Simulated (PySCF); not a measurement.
Molecule: BNH3 (charge -1, singlet). SMILES: [BH-]N
Geometry from a B3LYP-D3(BJ)/def2-TZVP (unnamed code) optimisation:
```xyz
5

B     -0.9147    -0.1015    -0.0247
N      0.5224    -0.0641     0.0104
H     -1.2697     1.0982     0.0032
H      1.1200     0.7668     0.0496
H      1.0669    -0.9088    -0.0023
```
Charge -1, spin multiplicity 1.

Dispersion corrections to the total energy (kcal/mol) from the dftd3 and dftd4 libraries through PySCF: D3(BJ) without and D4 with the three-body term, each with the damping fitted for the functional named.

```tsv
functional	D3(BJ)	D4
HSE06	-0.65	-1.02
B3LYP	-1.98	-2.22
BLYP	-2.45	-3.24
r2SCAN	-0.28	…
BP86	-1.69	-1.72
LC-wPBE	-0.99	…
HF	-12.25	…
```

Problem. Fill in the missing entries.

Solution. 
- r2SCAN, D4: -0.31
- LC-wPBE, D4: -1.51
- HF, D4: -6.07
